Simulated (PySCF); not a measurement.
Bonds (- single, = double, # triple, : aromatic): C1-Ge2 1.930 Å, Ge2-F3 1.743 Å, Ge2-F4 1.743 Å, Ge2-Ge5 2.417 Å. C1 carries H6, H7, H8; Ge5 carries H9, H10, H11.

Geometry: PBE0-D3(BJ)/def2-SVP; GIAO shifts from PySCF 2.14, gas phase, non-relativistic, averaged over equivalent atoms.

At PBE0/STO-3G (57 basis functions, 5 s wall time on 1 thread of an Arm Neoverse V2, shared host):
```json
{"atoms": "C1", "δ (ppm)": "-3.5"}
{"atoms": "Ge2", "δ (ppm)": "108.3"}
{"atoms": "Ge5", "δ (ppm)": "-244.0"}
{"atoms": "F3/F4", "δ (ppm)": "-214.8"}
{"atoms": "H9/H10/H11", "δ (ppm)": "1.62"}
{"atoms": "H6/H7/H8", "δ (ppm)": "0.09"}
```

δ = σ(ref) − σ, references computed at the same level: TMS for ¹³C (σ = 234.69 ppm) and ¹H (σ = 32.60 ppm); ⁷³Ge (σ = 2052.28 ppm) vs GeMe4; CFCl3 for ¹⁹F (σ = 304.40 ppm).

**Question.** Estimate the result of repeating the calculation with PBE0/cc-pVDZ.

**Answer.** 
| atoms | δ at PBE0/cc-pVDZ | change |
| --- | --- | --- |
| C1 | 6.9 | +10.4 |
| Ge2 | 129.6 | +21.3 |
| Ge5 | -269.5 | -25.5 |
| F3/F4 | -128.5 | +86.3 |
| H9/H10/H11 | 3.64 | +2.02 |
| H6/H7/H8 | 0.63 | +0.54 |

References, each an isolated molecule treated in the same way: ¹³C (σ = 196.75 ppm), ¹H (σ = 31.29 ppm) vs TMS; ⁷³Ge (σ = 1543.14 ppm) vs GeMe4; ¹⁹F (σ = 200.93 ppm) vs CFCl3.

The largest change is at F3/F4 (fluorine bonded to Ge). Cost: 126 basis functions, 17 s wall time on 1 thread of an Arm Neoverse V2, shared host.

Relativistic effects, spin–orbit coupling among them, are left out; they matter for Ge and for the light atoms bonded to it. Unscaled 19F shifts against computed CFCl3 carry errors that often reach 10 to 50 ppm.
